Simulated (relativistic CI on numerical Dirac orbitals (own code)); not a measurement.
Th75+: q coefficients and field-shift factors

Calculated at this level of theory: Dirac-Coulomb-Breit CI, separate exchange-only KLI orbitals for each configuration, derivatives by finite differences, unscaled Slater integrals, QED left out (own radial code, finite nucleus).

CI space (outside the closed core [Ne]): 3s²3p³, 3s²3p²3d, 3s3p⁴, 3s²3p3d², 3p⁵, 3s3p³3d, 3p³3d², 3s3p²3d². Levels of other configurations are missing.

With x = (α/α₀)² − 1 an excitation energy changes as ω = ω₀ + qx; K = 2q/ω₀ is the relative enhancement. Terms are leading LS components, so labels can repeat. The field-shift factor is F = δν/δ⟨r²⟩ for the transition from the lowest level.

Lowest level 3s²3p³ ²P°3/2.

```csv
Level,ω₀ (cm⁻¹),q (cm⁻¹),F (GHz/fm²)
3s²3p²3d ²D3/2,2416837,200900,106
3s²3p²3d ²D5/2,4182165,1.902e+06,180
3s²3p³ ⁴S°3/2,7333963,1.028e+07,-4140
3s²3p³ ²D°5/2,7450363,1.027e+07,-4160
3s²3p³ ²P°1/2,7614073,1.029e+07,-4140
3s3p⁴ ⁴P5/2,9362788,1.097e+07,-35900
3s3p⁴ ²P3/2,9605113,1.07e+07,-18900
3s3p⁴ ²S1/2,9673084,1.087e+07,-28200
3s²3p²3d ⁴F5/2,9706686,1.045e+07,-4450
3s²3p²3d ⁴D1/2,9750212,1.053e+07,-7260
3s²3p²3d ⁴D3/2,9774531,1.057e+07,-11100
3s²3p²3d ²G7/2,9830915,1.044e+07,-3990
3s²3p²3d ²D5/2,10167424,1.056e+07,-5580
3s²3p²3d ²P1/2,10310924,1.068e+07,-10600
3s²3p²3d ²D3/2,10363168,1.078e+07,-16400
3s²3p²3d ⁴D7/2,11322109,1.214e+07,-3910
3s²3p²3d ²G9/2,11454612,1.213e+07,-3910
3s²3p²3d ²P3/2,11469199,1.217e+07,-4230
3s²3p²3d ²F5/2,11505639,1.217e+07,-3990
3s²3p²3d ²D5/2,11685726,1.213e+07,-4540
3s²3p²3d ²F7/2,11717617,1.216e+07,-3950
3s3p³3d ⁴D°5/2,11734834,1.12e+07,-37400
3s3p³3d ⁴D°3/2,11754178,1.119e+07,-37100
```

At this charge energies of transitions that change n are usually good to better than 1 %, and those within a shell (Δn = 0) to a few per cent.

Question: Which transition from the lowest level has the largest |K|?

Answer: 3s²3p³ ⁴S°3/2 at 7333963 cm⁻¹, K = 2.8.
